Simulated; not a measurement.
The numbers below are computed, except where a source is named.
Correlation energies from several functionals, in hartree. Species: K15+ [He] 2s2; Zn2+ [Ar] 3d10; N5+ [He]; Li+ [He]; Ar3+ [Ne] 3s2 3p3. Code: a radial shooting solver on a logarithmic mesh with Libxc functionals. Model: non-relativistic Kohn-Sham, PBE, spin-polarised, spherical densities, point nucleus. Every spin shell is full or empty, so the densities are truly spherical. Functionals are evaluated on that one density, not self-consistently.

[
 {"functional": "PW92", "K15+": "-0.40815", "Zn2+": "-2.5728", "N5+": "-0.18149", "Li+": "-0.13413", "Ar3+": "-1.2300"},
 {"functional": "PZ", "K15+": "-0.40805", "Zn2+": "-2.5683", "N5+": "-0.18101", "Li+": "-0.13351", "Ar3+": "-1.2234"},
 {"functional": "Wigner", "K15+": "-0.21779", "Zn2+": "-1.5012", "N5+": "-0.10788", "Li+": "-0.10135", "Ar3+": "-0.71119"},
 {"functional": "PBEsol", "K15+": "-0.13707", "Zn2+": "-1.5542", "N5+": "-0.060815", "Li+": "-0.055988", "Ar3+": "-0.66395"},
 {"functional": "LYP", "K15+": "-0.13788", "Zn2+": "-1.3725", "N5+": "-0.050363", "Li+": "-0.047682", "Ar3+": "-0.62046"},
 {"functional": "P86", "K15+": "-0.20217", "Zn2+": "-1.5376", "N5+": "-0.064140", "Li+": "-0.044681", "Ar3+": "-0.64586"},
 {"functional": "AM05", "K15+": "-0.35830", "Zn2+": "-2.3719", "N5+": "-0.15819", "Li+": "-0.11681", "Ar3+": "-1.1158"},
 {"functional": "OP (B88)", "K15+": "-0.15889", "Zn2+": "-1.3342", "N5+": "-0.073335", "Li+": "-0.060454", "Ar3+": "-0.59355"},
 {"functional": "TPSS", "K15+": "-0.11134", "Zn2+": "-1.3623", "N5+": "-0.048165", "Li+": "-0.045239", "Ar3+": "-0.57075"},
 {"functional": "revTPSS", "K15+": "-0.11493", "Zn2+": "-1.3821", "N5+": "-0.050360", "Li+": "-0.047978", "Ar3+": "-0.58411"},
 {"functional": "r2SCAN", "K15+": "-0.11593", "Zn2+": "-1.3716", "N5+": "-0.043257", "Li+": "-0.040212", "Ar3+": "-0.56992"}
]

Timing: 5 timed runs behind this took 0.11 to 0.24 s of wall time each (median 0.13 s), on one thread (processor not recorded).
